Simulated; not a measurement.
The numbers below are computed, except where a source is named.
The manganese ion Mn17+, 8 electrons, occupied as 1s1.5 2s2 2p4.5 (fractional occupations, a model configuration).

Level of theory: non-relativistic Kohn-Sham, SOGGA, spin-polarised, spherical densities, point nucleus; open shells are filled with parallel spins first (a radial shooting solver on a logarithmic mesh with Libxc functionals).

Energy parts (eV):
part                      energy
total                 -23158.138
kinetic                23150.016
electron-nucleus      -49523.216
Hartree                 3994.325
exchange-correlation    -779.263

Orbitals (lengths in bohr, moments of r in powers of bohr; <r^-3> diverges for s and p1/2):
orbital,occ.,eigenvalue (eV),<r^4>,<1/r>,<r^-3>
1s up,1,-7233.957,0.00006325,24.68,-
1s down,0.5,-7185.615,0.00006381,24.64,-
2s up,1,-1381.114,0.01182,5.539,-
2s down,1,-1367.879,0.01207,5.511,-
2p up,3,-1299.900,0.008091,5.512,473.2
2p down,1.5,-1284.243,0.008329,5.476,465.1
3s up,0,-539.5935,0.3416,2.237,-
3s down,0,-536.4199,0.3480,2.227,-
3p up,0,-513.2015,0.3155,2.200,112.7
3p down,0,-509.6163,0.3230,2.188,111.1

The highest occupied level is 2p down at -1284.2 eV. Spin moment in Bohr magnetons: 2. The electron density at the nucleus is 8237 e/bohr^3. The density falls to 0.001 e/bohr^3 at r = 0.87 bohr. Virial ratio -V/T = 2.00035. The spin density at the nucleus is 2439 e/bohr^3 (1s 2434, 2s 5), a Fermi contact field of 1.28e+05 T. Summed over all electrons, <r^2> = 0.4670 bohr^2, which gives a Langevin (diamagnetic) susceptibility term of -0.37 x 10^-6 cm^3/mol.

The run behind this took 0.07 s of wall time on one thread (processor not recorded).
